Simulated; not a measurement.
A geometry optimisation was started from the structure below. CH5Si2 (charge -1), drawn as [H]/[Si-]=C\[SiH3]; pre-relaxed with PBE-D3(BJ)/def2-TZVPD. The geometry shown is the pre-relaxed one.

```xyz
8

C      0.6324    -0.6850    -0.4993
Si     2.2556    -0.2832     0.1261
Si    -0.8964     0.1726     0.0031
H      0.5339    -1.4988    -1.2306
H      1.8187     0.8856     1.0798
H     -0.9421     1.6592    -0.2831
H     -1.2404     0.0973     1.4764
H     -2.1618    -0.3476    -0.6726
```
Charge -1, spin multiplicity 1.

Question: Does this structure survive relaxation with frozen-core MP2/def2-TZVPD, restricted, and what comes out?

Answer: After 6 energy evaluations the energy has fallen by 0.31 kcal/mol and the intended bonds are there. The end point (Cs): first-order saddle, 64i cm⁻¹. The lowest imaginary mode moves mainly H8, H7, H6, H4, H5. The symmetry of the start probably held the run here.
Displaced along the imaginary mode, the structure relaxes by a further 0.60 kcal/mol and now the bonds are those of the previous point (now against before: another conformation, H–Si–C–Si torsions 0/121° against 0/60/61/180°). The end point (Cs): minimum.

Final geometry:
```xyz
8

C      0.6611    -0.4631    -0.6091
Si     2.2151    -0.4911     0.2660
Si    -0.9192     0.2321    -0.0410
H      0.6622    -0.9185    -1.6050
H      1.7719     0.2218     1.5587
H     -1.4969     1.3205    -0.9069
H     -0.8303     0.8266     1.3215
H     -2.0667    -0.7409     0.0296
```

Another start of this set ends 0.56 kcal/mol lower at this level (C1[SiH-][SiH2]1; C1). Bonds are judged by distance (1.2 times the sum of covalent radii, 1.32 for bridging hydrogen, 1.5 where pieces are held stiffly; atoms across a flat four-ring of two O, N, S or halogen bridges, and doubly bridged s-block atoms, are not joined).
